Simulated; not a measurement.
Coupled-cluster diagnostics for the cluster FeBr₂.

Geometry of the singlet (PBE0-D4/def2-TZVP):

| atom | x (Å) | y (Å) | z (Å) |
| --- | --- | --- | --- |
| Fe1 | -0.004 | 0.005 | -0.001 |
| Br2 | -1.666 | -1.437 | -0.250 |
| Br3 | 1.670 | 1.431 | 0.251 |

Correlated methods freeze 23 core orbitals; core or outer-core shells of Fe, Br are correlated, in sets that lack core-valence functions. The geometry of the singlet was relaxed on an unsound state (restricted singlet, unstable towards broken spin symmetry). At PBE0-D4/def2-TZVP a quintet of charge 0 lies 3.63 eV below the restricted singlet, each at its own geometry. The structure comes from a short search, and lower isomers may exist.

Problem. Estimate the CCSD(T) correlation energy, the shares of MP2 and (T), T1 and the reference's ⟨S²⟩ for: charge 0, singlet, own geometry in def2-TZVPP; and the rough time on 4 threads of AMD EPYC 9R45 on a shared host.

Solution. 
```json
{"state": "charge 0, singlet, own geometry", "basis": "def2-TZVPP", "correlation (eV)": "-31.803", "MP2 share (%)": "94.3", "(T) share (%)": "4.0", "T1": "0.045", "⟨S²⟩ (pure)": "0.00 (0.00)", "wall time": "28 s", "remarks": "restricted SCF unstable"}
```
Customary marks for T1 are 0.02 (closed shells), 0.045 (open shells) and about 0.05 (3d metals). T1 exceeds 0.02 in 1 of 1 rows and 0.045 in 1; the higher it lies, the less the single-reference result can be trusted.
